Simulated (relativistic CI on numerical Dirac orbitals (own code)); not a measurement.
**What each ingredient does to the levels of Hs XXIV**

Base calculation: Dirac-Coulomb-Breit CI, separate exchange-only KLI orbitals for each configuration, model QED (radiative potential, 1s self-energy scaled to tabulated hydrogen-like ionisation energies), unscaled Slater integrals.

Configuration list (outside the closed core [Xe] 4f14 5d10): 5f5 6s2, 5f7, 5f6 6s, 5f5 6s 6p, 5f4 6s2 6p, 5f4 6s2 5g, 5f4 6s2 7s, 5f4 6s2 8s. Double excitations out of closed p, d and f shells are left out; levels of such configurations are missing from the list, as are those of other unlisted configurations, and high levels can miss mixing partners.

The lowest level and the first level of each name with at least 55 % of one term (blank where a level has no safe partner in the second run):

```tsv
Level	Base (cm⁻¹)	Shift (cm⁻¹)
5f5 6s2 4G°_5/2	0.0	0.0
5f5 6s2 2P°_1/2	89452.0	-884.6
5f5 6s2 4M°_17/2	93288.1	-790.3
5f6 6s 8F_5/2	132076.0	+5350.7
5f5 6s2 4P°_1/2	135998.9	-3720.1
```

At this charge transitions that keep the count of f electrons are usually good to a few per cent. Terms inside the open d or f shell come out 10 to 20 % too wide with unscaled integrals. Levels that differ in their count of f electrons can be misplaced by several ten thousand cm⁻¹, since the correlation energy of f electrons is missing or only estimated; rates across such gaps can be off by orders of magnitude.

Problem. One thing was changed in a second run, which moved the levels as shown. Which?
A. configuration mixing switched off
B. QED terms removed
C. valence Slater integrals scaled by 0.9
D. Breit term removed
E. only the first 3 configurations

Solution. C. Valence Slater integrals scaled by 0.9. Scaling acts on the splittings between terms and on the mixing, and leaves the fine structure of pure LS terms nearly alone; in jj coupling it moves the levels of one term differently.

LS names give the leading component of a level, which can be under half, so a name can repeat, a term be missing and a line seem to break the LS rules.

Cost: two timed runs behind this took 7.8 s of wall time each, on one thread of Arm Neoverse V1. The hosts were shared, so the times are rough.
